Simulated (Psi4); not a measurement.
Intermolecular potential of Cl2CrO2 ··· H3N (SMILES [O]=[Cr](=[O])([Cl])[Cl] and N). Monomers: optimised at B3LYP-D3(BJ) (def2-TZVP), held rigid. Orientation: lowest of the rigid-body minima from ten starts at GFN2-xTB. R is the distance of the centres of mass, along which the second monomer moves.

PBE/def2-TZVP, counterpoise-corrected (Psi4); PBE-D3(BJ)/def2-TZVP, counterpoise-corrected (Psi4); PBE0/def2-TZVP, counterpoise-corrected (Psi4); wB97X-D/def2-TZVP, counterpoise-corrected (Psi4).

Interaction energies in kJ/mol; the last columns give the difference from wB97X-D:

```tsv
R / Å	PBE/def2-TZVP	PBE-D3(BJ)/def2-TZVP	PBE0/def2-TZVP	wB97X-D/def2-TZVP	PBE/def2-TZVP − wB97X-D/def2-TZVP	PBE-D3(BJ)/def2-TZVP − wB97X-D/def2-TZVP	PBE0/def2-TZVP − wB97X-D/def2-TZVP
2.33	58.15	46.24	55.13	59.75	-1.60	-13.51	-4.62
2.54	28.01	17.03	26.02	26.39	1.62	-9.37	-0.38
2.76	10.15	0.27	8.75	6.07	4.08	-5.80	2.68
2.94	1.90	-7.02	0.85	-3.38	5.28	-3.63	4.23
3.14	-3.04	-10.84	-3.77	-8.73	5.69	-2.11	4.96
3.50	-5.70	-11.52	-5.97	-10.52	4.82	-1.00	4.56
3.74	-5.37	-10.02	-5.44	-9.21	3.84	-0.81	3.77
4.23	-3.56	-6.35	-3.41	-5.56	2.00	-0.79	2.14
4.97	-1.62	-2.87	-1.47	-2.37	0.75	-0.50	0.91
5.98	-0.55	-0.99	-0.49	-0.81	0.26	-0.18	0.32
7.24	-0.19	-0.33	-0.18	-0.28	0.10	-0.05	0.11
```

PBE/def2-TZVP is furthest from wB97X-D/def2-TZVP at 3.14 (5.69 kJ/mol, above); its mean absolute difference over the points is 2.73 kJ/mol.

PBE-D3(BJ)/def2-TZVP is furthest from wB97X-D/def2-TZVP at 2.33 (-13.51 kJ/mol, below); its mean absolute difference over the points is 3.43 kJ/mol.

PBE0/def2-TZVP is furthest from wB97X-D/def2-TZVP at 3.14 (4.96 kJ/mol, above); its mean absolute difference over the points is 2.61 kJ/mol.
